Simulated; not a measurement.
One step, two centres

1,2-elimination, with the central atom changed down its group and all else kept; in the first member these bonds form or tighten: H–N; these break or loosen: C–H, Ga–N.

Gas-phase electronic energies, without zero-point energy, by CCSD(T) at an estimated basis limit (MP2 extrapolated from triple and quadruple zeta, plus CCSD(T) − MP2 in triple zeta); the program, def2-TZVPP and QZVPP, frozen cores, core potentials past krypton, on PBE0-D4/def2-TZVP structures. Extrapolation: Hartree–Fock as exp(−7.88 √X), correlation as X^−2.97. All energies, in kJ/mol, count from the reactant; the end structure is reached by relaxing down from the saddle. Brackets give SMILES, or, where every atom is bracketed, only which atoms are joined. Steps whose reference was doubtful or whose search ended elsewhere are left out.

| reactants | products | saddle | end structure |
| --- | --- | --- | --- |
| CH₅ClGaN ([CH3][Ga]([NH2])[Cl]) | CH₂ClGa ([CH2][Ga][Cl]) + NH₃, still joined by a dative Ga–N bond | 297.4 | 202.0 |
| CH₅ClInN ([CH3][In]([NH2])[Cl]) | CH₂ClIn ([CH2][In][Cl]) + NH₃, still joined by a dative In–N bond | ? | 165.2 |

(1) What is the height of the saddle for CH₅ClInN ([CH3][In]([NH2])[Cl])? (To be estimated.)

No T1 diagnostic of these runs exceeds 0.016. The restricted Hartree–Fock reference is unstable towards an unrestricted one at one or more of these structures. The filled d shells of Ga, In are correlated in sets not built for that, so values that involve them are less sure.

For scale, one of the runs: CCSD(T)/def2-TZVPP, 224 basis functions, launched by `dft run in.yaml --threads 4 --pin off --events-out ev --progress --plain --max-ram 9574MiB`. Time: 2.1 min of wall clock on 4 CPU threads of an Arm Neoverse V2; the host was shared. Peak host memory: 3.9 GiB.

Answers

(1) The calculation gives: 252.5 kJ/mol relative to the reactant, the lower of the two.
